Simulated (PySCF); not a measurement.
## Electron correlation in Zr (zirconium, neutral)

[Kr] 4d3 5s1, high-spin 5F determinant (an excited configuration). Calculation: PySCF 2.14, in ANO-RCC-VTZP (7s6p4d2f1g, 68 functions); the spin-free X2C one-electron Hamiltonian (Gaussian nucleus). Frozen: [Kr]; 4 electrons correlated.

```csv
level,correlation energy (mhartree)
CCSD,-35.72
(T),-0.70
CCSD(T),-36.42
```

Diagnostics: T1 = 0.0087, D1 = 0.0197, largest double amplitude 0.041.

Cost of the coupled-cluster step: about 1.6 core-seconds, for 4 correlated electrons.
